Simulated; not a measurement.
Computed with an electronic-structure code on PBE0-D4/def2-TZVP structures; ΔE is electronic, products minus reactants. CBS: MP2 limit from def2 TZ/QZ plus the TZ coupled-cluster correction, frozen cores. Functionals use def2-TZVPP. def2 core potentials past Kr. For Ga, Te outer-core shells are correlated without core-valence functions, which leaves a few kJ/mol of doubt a bond. Scalar relativity is left out up to krypton. Each species was taken in one conformer, which may not be the lowest.

`CB[Te]C` + `[OH][GaH2]` → `C[O][GaH2]` + `B[Te]C`  (substitution at a C–B bond)

| level | ΔE (kJ/mol) |
| --- | --- |
| B2PLYP | 99.5 |
| MP2/def2-TZVPP | 109.5 |
| CCSD(T)/def2-TZVPP | 101.1 |
| MP2/CBS(def2) | 114.2 |

Task: What does CCSD(T)/CBS give? (An estimate is asked.)

Result: Computed: +105.8 kJ/mol. The listed levels differ from it by -6.3, 3.7, -4.7, 8.4 kJ/mol.

Largest T1 diagnostic among the species: 0.015.

In def2-TZVPP, CCSD(T) changes the Hartree–Fock value by +10.3 kJ/mol (the triples alone add +0.2 kJ/mol) and MP2 changes it by +18.8 kJ/mol.

CCSD(T)/CBS has its own doubt, a few kJ/mol and more with outer-core shells, so smaller differences from it don't rank the levels.

Wall-clock times of runs on species here (5 to 11 atoms): PBE0-D4/def2-TZVPP single point (4 runs), 1.7 to 4.9 s each on 2 to 4 threads; PBE0-D4/def2-TZVP vibrational analysis (3 runs), 56 s to 2.7 min each on 2 threads. They ran on Arm Neoverse V1 or Intel Xeon 6975P-C (where recorded). Some hosts were shared with other jobs. The program was a development build.
